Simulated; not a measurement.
Q: Fm6+, 94 electrons, occupied as [Rn] 5f8. All-electron calculation, scalar-relativistic Kohn-Sham, BLYP, spin-polarised, spherical densities, finite nucleus; open shells are filled with parallel spins first (spin-orbit coupling, left out, can overturn this in heavy ions); Fermi nuclear charge, rms radius 5.89 fm (estimated from 0.836 A^(1/3) + 0.57 fm). Program: a radial shooting solver on a logarithmic mesh with Libxc functionals. Some entries of the table are withheld. Estimate them.

orbital,occ.,eigenvalue (eV),r(max) (bohr),<r> (bohr)
1s down,1,-142659.2,0.006920,0.01200
1s up,1,-142659.2,0.006920,0.01200
2s up,1,-27640.56,0.04225,0.05032
2s down,1,-27640.53,0.04225,0.05032
2p up,3,-22238.65,0.03707,0.04811
2p down,3,-22238.61,0.03707,0.04811
3s up,1,-7227.434,0.1203,0.1301
3s down,1,-7226.404,0.1203,0.1301
3p up,3,-5756.008,0.1253,0.1364
3p down,3,-5754.909,0.1253,0.1364
3d up,5,-4638.776,0.1029,0.1247
3d down,5,-4637.904,0.1029,0.1246
4s up,1,-1992.656,0.2669,0.2794
4s down,1,-1992.001,0.2669,0.2794
4p up,3,-1513.511,0.2894,0.3047
4p down,3,-1512.969,0.2895,0.3047
4d up,5,-1087.979,0.2918,0.3149
4d down,5,-1087.367,0.2919,0.3148
4f up,7,-657.9024,0.2494,0.3046
4f down,7,-656.9221,0.2496,0.3045
5s up,1,-527.2520,0.5430,0.5662
5s down,1,-524.1745,0.5421,0.5650
5p up,3,-373.1907,0.6079,0.6410
5p down,3,-369.3318,0.6066,0.6396
5d up,5,-226.5017,0.6759,0.7347
5d down,5,-222.1647,0.6742,0.7337
6s up,1,-140.9401,1.110,1.185
6s down,1,-137.5886,1.115,1.195
6p up,3,-99.9481,(1),1.422
6p down,3,-97.5915,(2),1.439
5f up,7,(3),0.7998,0.9608
5f down,1,(4),0.7993,0.9718

A: 
(1) 6p up r(max) (bohr): 1.312
(2) 6p down r(max) (bohr): 1.323
(3) 5f up eigenvalue (eV): -90.0972
(4) 5f down eigenvalue (eV): -85.9300

The calculation behind this took 0.32 s (wall time) on one thread (processor not recorded).
